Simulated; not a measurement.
**Relative stability**

The two ends of one reaction step of CH9Cl3OSi2, singlet (PBE0-D4/def2-TZVP).

A:

```
16
angstrom
Si -0.5111 -1.3679 0.1827
Si -1.0549 0.3298 1.7044
Cl -1.4459 -3.0892 0.8180
Cl 1.5421 -1.7180 0.3711
C -0.8840 -1.1290 -1.6118
H 1.0947 2.0751 -0.8057
Cl -0.0780 2.5083 -1.2343
H 2.3918 0.4559 -0.0256
O 2.5274 1.3956 -0.2118
H 0.0422 1.3257 1.7806
H -1.2200 -0.3176 3.0322
H -2.3247 0.9869 1.3052
H -1.9622 -1.0127 -1.7469
H -0.3916 -0.2319 -1.9915
H -0.5502 -1.9996 -2.1804
H 2.8243 1.7883 0.6135
```

B:

| atom | x (Å) | y (Å) | z (Å) |
| --- | --- | --- | --- |
| Si1 | 0.1210 | -0.8543 | -1.5744 |
| Si2 | -0.6615 | 1.3786 | 2.7300 |
| Cl3 | 0.3908 | -1.6876 | 0.2740 |
| Cl4 | 1.8598 | -1.0128 | -2.6103 |
| C5 | -1.2649 | -1.6841 | -2.4533 |
| H6 | 2.0342 | 1.5205 | 0.2628 |
| Cl7 | -0.2942 | 1.1301 | -1.3051 |
| H8 | 0.3811 | 0.3660 | 3.0279 |
| O9 | 2.7520 | 1.0383 | 0.6808 |
| H10 | -0.0911 | 2.4453 | 1.8705 |
| H11 | -1.1505 | 1.9742 | 3.9990 |
| H12 | -1.7939 | 0.7282 | 2.0231 |
| H13 | -2.1861 | -1.5862 | -1.8757 |
| H14 | -1.4096 | -1.2269 | -3.4342 |
| H15 | -1.0389 | -2.7440 | -2.5862 |
| H16 | 2.3518 | 0.2148 | 0.9710 |

Program: an electronic-structure code. Basis: def2-TZVPP. Cores are frozen in the correlated methods. B3LYP uses VWN-RPA correlation.

Q: Which structure is lower at CCSD(T), and by how much? (Judge from chemistry; the value comes from the calculation.)

A: By the calculation: B, by 0.750 eV (electronic energy, against the other). By their contacts, A is a complex of CH₆Cl₂Si₂ ([CH3][Si]([SiH3])([Cl])[Cl]) + HCl + H₂O and B is a complex of CH₃Cl₃Si ([CH3][Si]([Cl])([Cl])[Cl]) + SiH₄ + H₂O.

All methods give the same order:

```json
{"method": "SPW92", "E(B) − E(A) (eV)": "-0.311"}
{"method": "PBE-D4", "E(B) − E(A) (eV)": "-0.503"}
{"method": "BLYP-D4", "E(B) − E(A) (eV)": "-0.623"}
{"method": "r2SCAN-D4", "E(B) − E(A) (eV)": "-0.683"}
{"method": "B97M-V", "E(B) − E(A) (eV)": "-0.750"}
{"method": "PBE0-D4", "E(B) − E(A) (eV)": "-0.593"}
{"method": "B3LYP-D4", "E(B) − E(A) (eV)": "-0.678"}
{"method": "r2SCAN0-D4", "E(B) − E(A) (eV)": "-0.717"}
{"method": "BHLYP-D4", "E(B) − E(A) (eV)": "-0.771"}
{"method": "CAM-B3LYP-D4", "E(B) − E(A) (eV)": "-0.708"}
{"method": "wB97X-V", "E(B) − E(A) (eV)": "-0.733"}
{"method": "wB97M-V", "E(B) − E(A) (eV)": "-0.791"}
{"method": "B2PLYP", "E(B) − E(A) (eV)": "-0.760"}
{"method": "PBE-QIDH", "E(B) − E(A) (eV)": "-0.719"}
{"method": "RPA on PBE", "E(B) − E(A) (eV)": "-0.788"}
{"method": "HF", "E(B) − E(A) (eV)": "-1.057"}
{"method": "MP2", "E(B) − E(A) (eV)": "-0.810"}
{"method": "CCSD", "E(B) − E(A) (eV)": "-0.793"}
{"method": "CCSD(T)", "E(B) − E(A) (eV)": "-0.750"}
```

No T1 diagnostic of these runs exceeds 0.010.

Labels in which every atom is bracketed show which atoms are joined, not bond orders.

For scale, one of the runs: CCSD(T)/def2-TZVPP, 398 basis functions, launched by `dft run in.yaml --threads 4 --pin off --events-out ev --progress --plain --max-ram 66560MiB --backend cuda --devices 0, --max-vram 37GiB`. The run took 19 s on 4 CPU threads of an AMD EPYC 7R13 and a share of one NVIDIA H100 (shared host), with 1.6 GiB of host memory at its peak.
